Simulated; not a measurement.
Gas-phase electronic energies from the program, PBE0-D4/def2-TZVP geometries. CCSD(T)/CBS is the MP2 limit (def2-TZVPP, def2-QZVPP) plus CCSD(T) − MP2 in def2-TZVPP, frozen cores. This one scheme is used for every species. Functionals use def2-TZVPP. Triplets are unrestricted, without spin–orbit coupling. One conformer a species, not always the lowest.

Consider the formal loss of a carbene: `CCO[SiH2]OC` → `CO[SiH2]OC` + `[CH2]` (triplet).

CCSD(T)/CBS gives +107.3 kcal/mol.

Question: Another level gave +106.7 kcal/mol. Which?
A. PBE-D4/def2-TZVPP
B. BLYP/def2-TZVPP
C. B2PLYP/def2-TZVPP
D. CAM-B3LYP-D4/def2-TZVPP

Answer: D. CAM-B3LYP-D4 106.7, BLYP 102.1, PBE-D4 108.6, B2PLYP 104.9 kcal/mol.

Question: What do rigid-rotor, harmonic-oscillator terms from PBE0-D4/def2-TZVP frequencies (298.15 K, 1 bar) make of the CCSD(T)/CBS value? (An estimate is asked.)

Answer: Computed: ΔZPE = -7.0 kcal/mol, ΔH = +102.0 kcal/mol, ΔS = 157 J/(mol·K), ΔG = +90.8 kcal/mol. Open shells count their whole term as degenerate. Modes under 50 cm⁻¹ make the entropy rough.

Largest T1 diagnostic among the species: 0.011.

From r2SCAN to r2SCAN0 (25 % exact exchange), in def2-TZVPP and without D4, ΔE moves by −0.9 kcal/mol. Leaving LDA and LC-ωPBE aside and taking each functional with its dispersion term where it has one, the values, not all of them listed here, spread over 8.7 kcal/mol, from r2SCAN0-D4 to ωB97X-V. LDA lies +17.9 kcal/mol from PBE without D4.

CCSD(T)/CBS has its own doubt, a few kJ/mol and more with outer-core shells, so smaller differences from it don't rank the levels.

Wall times of runs on species here (3 to 16 atoms): PBE-D4/def2-TZVPP single point (3 runs), 0.5 to 3.5 s each on 2 to 4 threads, plus one NVIDIA H100 GPU for one of the runs; PBE0-D4/def2-TZVP vibrational analysis (3 runs), 1.9 s to 3.4 min each on 2 to 4 threads, plus one NVIDIA H100 GPU for one of the runs. They ran on AMD EPYC 7R13 or Intel Xeon Platinum 8259CL (where recorded). Some hosts and some GPUs were shared, so the times are rough. The program was a development build.
